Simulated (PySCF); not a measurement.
# Basis-set dependence of excited states

Species: C3H8SSi.
SMILES: `C=CC[SiH2]S`

TDDFT with PBE0 (PySCF), vertical singlets, core orbitals frozen in the response, spherical d and f functions. The structure is a single PBE0-D3(BJ)/def2-SVP conformer in the gas phase; no vibrational or solvent corrections.

```
      basis  functions  diffuse  S1 (eV)  S2 (eV)  S3 (eV)  S4 (eV)  S5 (eV)  LUMO (eV)  α (au)
     6-31G*         94       no     6.34     6.46     6.70     6.96     7.12       0.27    69.1
    6-31+G*        114      yes     5.94     6.11     6.19     6.41     6.49      -0.29    79.6
   def2-SVP        118       no     6.12     6.71     6.80     6.94     7.33       0.00    71.5
  def2-SVPD        175      yes     6.00     6.24     6.28     6.62     6.72      -0.26    86.2
aug-cc-pVDZ        195      yes     5.88     6.01     6.16     6.28     6.40      -0.35    87.7
  def2-TZVP        215       no     6.06     6.32     6.43     6.69     6.94      -0.17    81.4
 def2-TZVPD        272      yes     5.95     6.12     6.17     6.45     6.48      -0.30    87.5
```

Task: How much do these states and the polarisability depend on the basis?

Result: States are compared by their number. Against the largest diffuse basis here (def2-TZVPD, itself not a converged limit), sets without diffuse functions differ by up to 0.39 eV in S1 and 0.86 eV in S5; the smaller diffuse sets differ by up to 0.07 and 0.24 eV. State by state, the largest deviation of a set without diffuse functions is S1 0.39, S2 0.59, S3 0.63, S4 0.51, S5 0.86 eV. The same number needn't mean the same state in each row. Against def2-TZVPD the polarisability deviates by -21% in 6-31G*, -9% in 6-31+G*, -18% in def2-SVP, -2% in def2-SVPD, 0% in aug-cc-pVDZ, -7% in def2-TZVP. A single + in a Pople set puts diffuse functions on heavy atoms only.

Wall times with 13 atoms in the input: TDDFT PBE0/6-31G*, 13 s; TDDFT PBE0/6-31+G*, 19 s; TDDFT PBE0/def2-SVP, 21 s; TDDFT PBE0/aug-cc-pVDZ, 43 s; TDDFT PBE0/def2-TZVP, 52 s; TDDFT PBE0/def2-TZVPD, 72 s; TDDFT PBE0/def2-SVPD, 86 s. They ran on one thread of Arm Neoverse N1. The times give a sense of scale, and aren't a controlled comparison. The hosts were shared with other jobs.
